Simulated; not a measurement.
Reaction (formal exchange of groups at the Sb–C bond): `[CH3][Sb]([CH3])[OH]` + `C[O][GaH2]` → `[CH3][Sb]([OH])[GaH2]` + `COC`

Isolated molecules relaxed with PBE0-D4/def2-TZVP; ΔE leaves out vibrations. CCSD(T)/CBS adds triple-zeta CCSD(T) − MP2 to the extrapolated MP2 energy (def2 sets, frozen cores). DFT in def2-TZVPP. Elements past krypton have def2 core potentials. For Ga, Sb outer-core shells are correlated without core-valence functions, which leaves a few kJ/mol of doubt a bond. Scalar relativity is left out up to krypton. Each species was taken in one conformer, which may not be the lowest.

`[CH3][Sb]([CH3])[OH]`:

```xyz
11

C     0.495   -1.349    0.822
Sb    0.652   -0.139   -0.941
C    -1.326    0.663   -0.736
O     1.497    1.371    0.022
H    -0.282   -2.105    0.689
H     0.235   -0.697    1.657
H     1.444   -1.844    1.026
H    -1.508    1.419   -1.499
H    -2.066   -0.133   -0.837
H    -1.406    1.116    0.253
H     2.264    1.696   -0.455
```

`C[O][GaH2]`:

Cartesian coordinates in Å:
```
C 1.127 0.454 -0.172
O 0.113 0.180 0.757
Ga -1.448 -0.565 0.329
H 1.353 1.526 -0.175
H 0.863 0.163 -1.198
H 2.043 -0.081 0.105
H -1.645 -0.912 -1.184
H -2.404 -0.765 1.538
```

`[CH3][Sb]([OH])[GaH2]`:

Cartesian coordinates in Å:
```
C -1.575 -0.307 -0.307
Sb -0.348 1.270 0.553
O 0.455 1.913 -1.142
Ga 1.548 -0.464 1.163
H -1.965 -0.944 0.489
H -1.016 -0.914 -1.020
H -2.408 0.172 -0.821
H 1.042 1.264 -1.537
H 1.487 -1.385 2.440
H 2.779 -0.606 0.181
```

`COC`:

```xyz
9

C     0.467    0.603   -0.876
O     0.394    0.515    0.518
C    -0.421   -0.543    0.937
H     0.888   -0.312   -1.318
H     1.115    1.444   -1.122
H    -0.524    0.775   -1.322
H    -0.040   -1.511    0.581
H    -0.427   -0.545    2.027
H    -1.452   -0.425    0.575
```

| level | ΔE (eV) |
| --- | --- |
| PBE-D4 | 0.80 |
| MP2/CBS(def2) | 1.09 |

What does CCSD(T)/CBS give? (Best estimate.)

The calculation gave: +1.00 eV. The listed levels differ from it by -0.20, 0.09 eV.

Largest T1 diagnostic among the species: 0.015.

In def2-TZVPP, CCSD(T) changes the Hartree–Fock value by +0.15 eV (the triples alone add +0.02 eV) and MP2 changes it by +0.24 eV.

CCSD(T)/CBS has its own doubt, a few kJ/mol and more with outer-core shells, so smaller differences from it don't rank the levels.

Wall-clock times of runs on species here (8 to 11 atoms): PBE-D4/def2-TZVPP single point (4 runs), 1.1 to 3.9 s each; PBE0-D4/def2-TZVPP single point (4 runs), 1.1 to 4.9 s each; PBE0-D4/def2-TZVP relaxation (4 runs), 6 to 65 s each; CCSD(T)/def2-TZVPP single point (4 runs), 17 s to 4.4 min each; PBE0-D4/def2-TZVP vibrational analysis (3 runs), 36 s to 2.7 min each. They ran on 2 to 4 threads of Arm Neoverse V1 or Arm Neoverse V2 (where recorded). Some hosts were shared with other jobs. The program was a development build.
